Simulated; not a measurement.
Breaking the Ge1–H2 bond in GeH4 (SMILES [GeH4]) (multiplicity 1 held, fragments rigid). Energies count from the point at 1.536 Å.
Geometry at that point (charge 0, multiplicity 1):
```tsv
atom	x (Å)	y (Å)	z (Å)
Ge	0.0000	0.0000	0.0000
H	-0.6159	-0.8821	-1.0960
H	0.5733	-0.8907	1.1121
H	-1.0824	0.9183	0.5865
H	1.1249	0.8545	-0.6025
```

```tsv
level	energy at R = 4.915 Å (eV)	minus FCI/6-31G	cost
U-HF/6-31G	2.872	-0.453	-
U-MP2/6-31G	3.215	-0.109	-
R-SCS-MP2/6-31G	4.150	0.826	-
R-CCSD/6-31G	3.512	0.188	-
U-CCSD/6-31G	3.321	-0.003	-
R-CCSD(T)/6-31G	3.177	-0.147	-
R-CCSDT/6-31G	3.328	0.004	-
R-CCSDT(Q)/6-31G	3.321	-0.003	-
CASSCF(2,2)/6-31G	3.301	-0.023	-
SC-NEVPT2 on CASSCF(2,2)/6-31G	3.313	-0.012	×1
FIC-NEVPT4(SD) on CASSCF(2,2)/6-31G	3.320	-0.004	×1
FIC-MRCISD on CASSCF(2,2)/6-31G	3.329	0.004	-
FIC-MRCISD+Q on CASSCF(2,2)/6-31G	3.325	0.001	×1
FCI/6-31G	3.324	0.000	-
```

 Full CI is exact for the correlated electrons in its own basis alone.

The rows run from 2.872 (U-HF/6-31G) to 4.150 eV (R-SCS-MP2/6-31G). At this length R-CCSD ends 0.188 eV above full CI and R-CCSD(T) falls 0.147 eV below it: both are failures of these methods on a closed-shell reference at a broken bond, not the bond's true energy.

Restricted levels (R-, RO-) in cc, def2 and unpolarised 6-31G sets keep to the state of the molecule at rest. U- levels take the lowest unrestricted solution at each point, which mixes spins at long bonds. Active spaces are followed from a long bond inwards. Full CI gives the lowest state of the spin. Curves can end on different states.

Correlated levels freeze the cores. Filled d and f shells under p-block atoms count as core.

Doubts at one or more of the structures used: a spin-contaminated determinant (U-HF/6-31G, U-MP2/6-31G, U-CCSD/6-31G); a restricted determinant that unrestricted orbitals would lower (R-SCS-MP2/6-31G, R-CCSD/6-31G, R-CCSD(T)/6-31G, R-CCSDT/6-31G, R-CCSDT(Q)/6-31G); other coupled-cluster roots lie near (R-CCSD/6-31G, R-CCSD(T)/6-31G, R-CCSDT/6-31G, R-CCSDT(Q)/6-31G); T1 above 0.05 (R-CCSD/6-31G, R-CCSD(T)/6-31G, R-CCSDT/6-31G, R-CCSDT(Q)/6-31G).

Codes used: the program. Each number belongs to the level named beside it.

Costs are rough ratios of core time to FIC-NEVPT4(SD) on CASSCF(2,2)/6-31G (about 1.3 s over the structures, on one shared machine); a dash marks a level with no comparable run of its own.
